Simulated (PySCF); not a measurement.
# ³³S chemical shifts

[PySCF 2.14.0 with density-fitted response routines: geometry: GFN2-xTB; σ from GIAO-PBE0/pcSseg-1; rapidly exchanging positions averaged; one computed conformer; no relativistic terms; no solvent model]

Shieldings were converted by a linear fit to measured shifts: ³³S (scatter 33.3 ppm rms vs sulfate, solution or neat liquid). Occasional misses reach two or three times the rms, and more in compound classes unlike the fitted ones.

(1) Give the ³³S shifts of `CS(=O)(=O)COC(=S)O[SiH3]`, `C=CC[P@@H](=S)CCC`, `N#CSc1ccsc1`.

(2) Match the shifts -25, -100, -629 ppm to `C=C[P@H](=S)C(C)(C)C`, `C=Cc1ccc(C(=O)F)s1`, `C=C([C@@H](C)C(F)(F)F)[S@@](C)=O`.

Results:

(1) 
```tsv
compound	environment	δ (ppm)
[CH3:1][S:2](=[O:3])(=[O:4])[CH2:5][O:6][C:7](=[S:8])[O:9][SiH3:10]	S2: sulfone sulfur	-28
[CH3:1][S:2](=[O:3])(=[O:4])[CH2:5][O:6][C:7](=[S:8])[O:9][SiH3:10]	S8: thione sulfur	-111
C=CC[P@@H](=S)CCC	sulfur bonded to P	-601
[N:1]#[C:2][S:3][c:4]1[cH:5][cH:6][s:7][cH:8]1	S7: aromatic ring sulfur	-78
[N:1]#[C:2][S:3][c:4]1[cH:5][cH:6][s:7][cH:8]1	S3: sulfide sulfur	-306
```

(2) -25: C=C([C@@H](C)C(F)(F)F)[S@@](C)=O (sulfoxide sulfur); -100: C=Cc1ccc(C(=O)F)s1 (aromatic ring sulfur); -629: C=C[P@H](=S)C(C)(C)C (sulfur bonded to P).

Cost: 6 timed runs behind this (PBE0/pcSseg-1 NMR shielding; inputs of 11 to 21 atoms) took 29 s to 2.5 min of wall time each (median 98 s), on one thread of Arm Neoverse N1 or Arm Neoverse V1 (where recorded). Some hosts were shared, so the times are rough.
